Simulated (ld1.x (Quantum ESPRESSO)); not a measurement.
## PBEsol TM semilocal dataset for thorium (Th), scalar-relativistic all-electron reference.

ld1.x (Quantum ESPRESSO) 7.5 input, shortened:

```
&input
   title='Th', zed=90., rel=1, dft='PBESOL', iswitch=3,
   config='[Rn] 5f0 6d2 7s2 7p0'
 /
 &inputp
   pseudotype=1, tm=.true., lloc=3,
   nlcc=.true., new_core_ps=.true., rcore=1.20
 /
4
7S  1  0   2.00   0.00  3.45  3.45  0.0
6P  2  1   6.00   0.00  2.60  2.60  0.0
6D  3  2   2.00   0.00  4.20  4.20  0.0
5F  4  3   0.00   0.00  1.65  1.65  0.0
 &test
   configts(1)='5f0 6p6 6d2 7s2 7p0'
 /
```

* Cutoffs needed: 18 Ry and 35 Ry (the cutoffs (Ry, on a coarse ladder) from which the occupation-weighted sum of valence levels, in a spherical-Bessel basis at the reference potential, stays within 10 and 1 mRy of its value at 400 Ry) The cutoffs count occupied waves only; the empty 5f level needs 80 Ry at the loose tolerance.
* Ghost test: no extra level below or beside the all-electron valence levels (s, p, d, f tested); the semilocal form is local in each channel, so this says nothing of the separable form that plane-wave codes build from it (spherical-Bessel basis up to 400 Ry, 20 bohr box)
* Configuration tests: 1 of 7 tests not solved or not reliable; not counted: 5f0 6p6 6d2 7s0 7p2 (solver errors, printed error -42.0 eV)

Cost: the run behind this needed 2.6 s of wall time on one thread (processor not recorded).
